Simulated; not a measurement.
Gas-phase electronic energies from the program, PBE0-D4/def2-TZVP geometries. CCSD(T)/CBS adds triple-zeta CCSD(T) − MP2 to the extrapolated MP2 energy (def2 sets, frozen cores). This one scheme is used for every species. Functionals use def2-TZVPP. Elements past krypton have def2 core potentials. For Sn outer-core shells are correlated without core-valence functions, which leaves a few kJ/mol of doubt a bond. One conformer a species, not always the lowest.

Reaction (ligand exchange at the Sn–N bond): `[NH2][SnH2][OH]` + CH₃NH₂ → `C[NH][SnH2][OH]` + NH₃

```tsv
level	ΔE (eV)
ωB97X-V	-0.04
MP2/def2-TZVPP	-0.09
CCSD(T)/def2-TZVPP	-0.07
MP2/CBS(def2)	-0.09
```

Problem. What does CCSD(T)/CBS give? (Best estimate.)

Solution. The calculation gave: -0.07 eV. The listed levels differ from it by 0.03, -0.02, 0.00, -0.02 eV.

Largest T1 diagnostic among the species: 0.013.

In def2-TZVPP, CCSD(T) changes the Hartree–Fock value by −0.09 eV (the triples alone add −0.02 eV) and MP2 changes it by −0.11 eV. The D4 term adds −0.05 eV with B3LYP and −0.03 eV with PBE0; it sums over pairs of atoms, weighted by their polarisabilities, and B3LYP, whose exchange is more repulsive, gets the larger term.

B3LYP here is the variant with VWN-RPA as its local correlation; programs differ in this.

CCSD(T)/CBS has its own doubt, a few kJ/mol and more with outer-core shells, so smaller differences from it don't rank the levels.

Wall times of runs on species here (4 to 11 atoms): PBE0-D4/def2-TZVPP single point (4 runs), 0.46 to 2.6 s each; CCSD(T)/def2-TZVPP single point (4 runs), 1.6 s to 3 min each. They ran on 2 to 4 threads of AMD EPYC 7R13 or Arm Neoverse V1 (where recorded). Some hosts were shared with other jobs. The program was a development build.
